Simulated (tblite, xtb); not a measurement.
C4H11As, charge -1, doublet, at the geometry of the source list (a state made from the parent by changing its charge; the spin is typed, not shown lowest). Base run: GFN1-xTB (xtb).

xtb was given this input:
```
$ xtb mol.xyz --gfn 1 --chrg -1 --uhf 1 --json

# file mol.xyz
16

C     -0.08740000     1.16880000     0.76160000
C      0.00820000    -0.09490000    -0.08360000
C     -0.10500000    -1.32450000     0.81330000
C     -1.10940000    -0.10710000    -1.12230000
As     1.77300000    -0.19690000    -1.06620000
H     -1.03760000     1.20090000     1.29690000
H     -0.02260000     2.05890000     0.13380000
H      0.71770000     1.20280000     1.49660000
H     -0.02570000    -2.24060000     0.22260000
H     -1.05540000    -1.33510000     1.34390000
H      0.69840000    -1.32720000     1.55240000
H     -1.06060000    -1.01630000    -1.72710000
H     -1.01950000     0.75420000    -1.78950000
H     -2.08880000    -0.06700000    -0.64170000
H      1.81890000     1.27520000    -1.36110000
H      2.59580000     0.04890000     0.17040000
```

Programs used: tblite, xtb; a row that names a program was run with it.

Variants of this job, named by their change:

```json
[
 {"change": "base", "ΔE vs base (kJ/mol)": "0.00", "G_solv (kcal/mol)": "-", "SCF cycles": "13"},
 {"change": "alpb = hexane", "ΔE vs base (kJ/mol)": "-118.5", "G_solv (kcal/mol)": "-28.34", "SCF cycles": "13"},
 {"change": "alpb = ether", "ΔE vs base (kJ/mol)": "-149.9", "G_solv (kcal/mol)": "-35.95", "SCF cycles": "13"},
 {"change": "acc = 30", "ΔE vs base (kJ/mol)": "0.00", "G_solv (kcal/mol)": "-", "SCF cycles": "10"},
 {"change": "gbsa = acetonitrile", "ΔE vs base (kJ/mol)": "-215.8", "G_solv (kcal/mol)": "-51.63", "SCF cycles": "13"},
 {"change": "program = tblite; method = gfn1; option = (--alpb, water)", "ΔE vs base (kJ/mol)": "-174.9", "G_solv (kcal/mol)": "-", "SCF cycles": "-"},
 {"change": "etemp = 5000", "ΔE vs base (kJ/mol)": "-47.0", "G_solv (kcal/mol)": "-", "SCF cycles": "13"},
 {"change": "acc = 1000", "ΔE vs base (kJ/mol)": "0.07", "G_solv (kcal/mol)": "-", "SCF cycles": "8"},
 {"change": "acc = 0.1", "ΔE vs base (kJ/mol)": "0.00", "G_solv (kcal/mol)": "-", "SCF cycles": "15"},
 {"change": "program = tblite; method = gfn1; option = (--etemp, 2000)", "ΔE vs base (kJ/mol)": "-8.34", "G_solv (kcal/mol)": "-", "SCF cycles": "-"},
 {"change": "etemp = 3000", "ΔE vs base (kJ/mol)": "-18.76", "G_solv (kcal/mol)": "-", "SCF cycles": "13"}
]
```

ALPB and GBSA are two models with their own fitted parameters for each solvent, which aren't always the measured dielectric constant.
